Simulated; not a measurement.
The numbers below are computed, except where a source is named.
All-electron atom: Np XVIII in [Xe] 4f14 5d7 7f1 (not the ground configuration). Level of theory: scalar-relativistic Kohn-Sham, PBE, spin-polarised, spherical densities, finite nucleus; open shells are filled with parallel spins first (spin-orbit coupling, left out, can overturn this in heavy ions); Fermi nuclear charge, rms radius 5.7436 fm (a radial shooting solver on a logarithmic mesh with Libxc functionals).

Normalised radial functions P(r) = r R(r), r in bohr:

```
   r/bohr * 5s down (the largest magnitude, 1.54, reaches the edge; | marks zero)
0.0009887                             |  *
  0.00134                             |  *
 0.001831                             |   *
 0.002481                             |    *
 0.003362                             |    *
 0.004557                             |    *
 0.006176                             |    *
  0.00837                             |   *
  0.01134                             |  *
  0.01537                             *
    0.021                         *   |
  0.02846                      *      |
  0.03858                     *       |
  0.05228                         *   |
  0.07085                             |   *
  0.09603                             |          *
   0.1301                             |        *
   0.1764                         *   |
    0.241             *               |
   0.3266                     *       |
   0.4426                             |              *
   0.5998                             |                          *
   0.8129                             |                   *
    1.102                             |      *
    1.493                             |*
    2.024                             *
    2.765                             *
    3.747                             *
    5.078                             *
    6.882                             *
```

5s down: eigenvalue -650.19 eV, 4 radial nodes at r = 0.0151, 0.0624, 0.162, 0.366 bohr, <r> = 0.638 bohr, 90 % of the charge inside 0.896 bohr.

Timing: the run behind this took 0.3 s of wall time on one thread (processor not recorded).
